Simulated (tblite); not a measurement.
Computed with GFN2-xTB (tblite): harmonic, unscaled wavenumbers at the GFN2-xTB geometry, gas phase. The method is semi-empirical: single wavenumbers can be off by several per cent or more. Modes of hydrogen on boron and phosphorus can be 10 to 20 % off. One conformer each. Thermal functions are those of the rigid rotor and harmonic oscillator, without mixing of conformers.

Task: Order these by their heat capacity Cp at 298.15 K, highest first (J/(mol K)).
A. `C=C/C(=C(/F)C=C)F`
B. `C=C(F)/C=C/C=C\F`
C. `CPC(C)(C)C`
D. `C(#N)[C@@H]1OBOCC1`
E. `CC1=C(C)[PH]1=S`

Result: C (147.4), A (134.9), B (131.4), E (124.1), D (117.9).

| SMILES | atoms | mass (u) | symmetry number | modes under 300 cm⁻¹ | ZPE (kJ/mol) | S translation (J/(mol K)) | S rotation | S vibration | S | Cp |
| --- | --- | --- | --- | --- | --- | --- | --- | --- | --- | --- |
| CPC(C)(C)C | 19 | 104.08 | 1 | 8 | 435.8 | 166.8 | 115.1 | 98.5 | 380.4 | 147.4 |
| C=C/C(F)=C(/F)C=C | 14 | 116.04 | 2 | 6 | 261.3 | 168.1 | 113.5 | 89.9 | 371.5 | 134.9 |
| C=C(F)/C=C/C=C\F | 14 | 116.04 | 1 | 5 | 262.7 | 168.1 | 120.8 | 90.5 | 379.5 | 131.4 |
| CC1=C(C)[PH]1=S | 13 | 118.00 | 1 | 7 | 249.9 | 168.4 | 118.5 | 91.8 | 378.7 | 124.1 |
| N#C[C@H]1CCOBO1 | 14 | 111.05 | 1 | 4 | 269.9 | 167.6 | 116.2 | 64.6 | 348.5 | 117.9 |

Entropies and Cp are for 298.15 K and 1 bar.

Timing: 5 timed runs behind this (GFN2-xTB harmonic vibrations; inputs of 13 to 19 atoms) needed 0.28 to 0.87 s of wall time each (median 0.56 s), on one thread of various Arm Neoverse processors. The hosts were shared, so the times are rough.
